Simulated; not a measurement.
Harmonic frequencies (cm⁻¹) at PBE0-D4/def2-TZVP from the program: 95, 106, 160, 191, 237, 252, 283, 339, 355, 359, 401, 510, 625, 730, 733, 739, 822, 844, 868, 972, 1571, 2164, 2714, 3465, 3611, 3712, 3913.

Each molecule was computed in one conformer, which needn't be the lowest.

(1) Which molecule is it?
A. `CO[Si]1(S)C=N1`
B. `C#C[Si](N)(O)S`
C. `[NH2][Al]([OH])[CH2][SiH3]`
D. `N[SiH2][SiH2]F`

Answers

(1) B.

Wall-clock times of runs on species here: PBE0-D4/def2-TZVP vibrational analysis (4 runs), 2.7 to 3.8 min each. They ran on 2 to 4 threads of Arm Neoverse V1. Shared hosts; development build.
